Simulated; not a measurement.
Question: All-electron calculation, scalar-relativistic Kohn-Sham, LDA (Slater exchange, Perdew-Wang correlation), spin-polarised, spherical densities, finite nucleus; open shells are filled with parallel spins first (spin-orbit coupling, left out, can overturn this in heavy ions); Fermi nuclear charge, rms radius of each element as measured or else 0.836 A^(1/3) + 0.57 fm. Program: a radial shooting solver on a logarithmic mesh with Libxc functionals. Response by self-consistent Sternheimer equations with the Hartree and adiabatic LDA kernel, the relativistic mass of each level held fixed and spin-orbit coupling left out. For heavy and open-shell atoms this level of theory can miss by tens of per cent. Rank Fe, Yb3+, Ru+, Cl3+, Po2+, Tm+, K (NIST ground configurations) by static dipole polarisability, largest first.

Answer: K 255.3, Tm+ 56.15, Fe 56.13, Ru+ 16.60, Po2+ 16.14, Yb3+ 4.672, Cl3+ 4.300 bohr^3.

Run times: 7 timed runs behind this took 0.34 to 2.9 s of wall time each (median 0.85 s), on one thread (processor not recorded).
